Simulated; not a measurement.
Species: the livermorium anion Lv-. Configuration: [Rn] 5f14 6d10 7s2 7p5.

Method: scalar-relativistic Kohn-Sham, PBEsol, spin-polarised, spherical densities, finite nucleus; open shells are filled with parallel spins first (spin-orbit coupling, left out, can overturn this in heavy ions); Fermi nuclear charge, rms radius 6.12 fm (estimated from 0.836 A^(1/3) + 0.57 fm); hard spherical wall at 4 bohr; computed with a radial shooting solver on a logarithmic mesh with Libxc functionals.

Energy parts (hartree):
part                        energy
total                  -51632.6603
kinetic                 70690.5915
electron-nucleus      -139790.8316
Hartree                 18188.2495
exchange-correlation     -720.6696

Orbitals (lengths in bohr, moments of r in powers of bohr; r(90%) holds 90 % of the orbital's charge):
orbital	occ.	eigenvalue (hartree)	<1/r>	r(90%)	<r^4>
1s up	1	-7787.559	206.3	0.0176	4.922e-08
1s down	1	-7787.559	206.3	0.0176	4.922e-08
2s up	1	-1614.387	48.65	0.0611	5.828e-06
2s down	1	-1614.387	48.65	0.0611	5.828e-06
2p up	3	-1179.370	32.96	0.0654	7.701e-06
2p down	3	-1179.370	32.96	0.0654	7.701e-06
3s up	1	-436.2663	17.12	0.149	0.0002098
3s down	1	-436.2660	17.12	0.149	0.0002098
3p up	3	-320.8311	12.93	0.168	0.0003327
3p down	3	-320.8307	12.93	0.168	0.0003327
3d up	5	-255.9889	11.54	0.160	0.0002726
3d down	5	-255.9886	11.54	0.160	0.0002726
4s up	1	-126.6698	7.454	0.308	0.003894
4s down	1	-126.6693	7.454	0.308	0.003894
4p up	3	-89.38641	5.902	0.352	0.006671
4p down	3	-89.38595	5.902	0.352	0.006671
4d up	5	-64.76847	5.255	0.372	0.008146
4d down	5	-64.76800	5.255	0.372	0.008146
4f up	7	-42.61057	4.881	0.363	0.007229
4f down	7	-42.61012	4.881	0.363	0.007229
5s up	1	-33.78413	3.547	0.592	0.05462
5s down	1	-33.78330	3.547	0.592	0.05462
5p up	3	-21.24367	2.844	0.696	0.1039
5p down	3	-21.24288	2.844	0.696	0.1039
5d up	5	-12.14513	2.435	0.794	0.1738
5d down	5	-12.14416	2.435	0.794	0.1737
6s up	1	-6.32287	1.649	1.18	0.8608
6s down	1	-6.32077	1.649	1.18	0.8609
5f up	7	-3.91647	2.019	0.956	0.3620
5f down	7	-3.91517	2.019	0.956	0.3619
6p up	3	-2.77768	1.261	1.49	2.192
6p down	3	-2.77579	1.261	1.49	2.186
6d up	5	-0.30450	0.9067	2.12	8.355
6d down	5	-0.29854	0.9099	2.11	8.201
7s up	1	-0.17320	0.6538	2.74	23.12
7s down	1	-0.15677	0.6575	2.73	22.82
7p up	3	0.49070	0.5178	3.14	43.96
7p down	2	0.51452	0.5191	3.14	43.80
6f up	0	1.14783	0.4983	3.17	43.03
6f down	0	1.16956	0.5011	3.16	42.66
7d up	0	1.17911	0.5170	3.34	60.29
7d down	0	1.20207	0.5148	3.34	60.43

The highest occupied level is 7p down at 14.001 eV. Summed over all electrons, <r^2> = 84.82 bohr^2, which gives a Langevin (diamagnetic) susceptibility term of -67.2 x 10^-6 cm^3/mol.

Cost: the calculation behind this needed 0.44 s of wall time on one thread (processor not recorded).
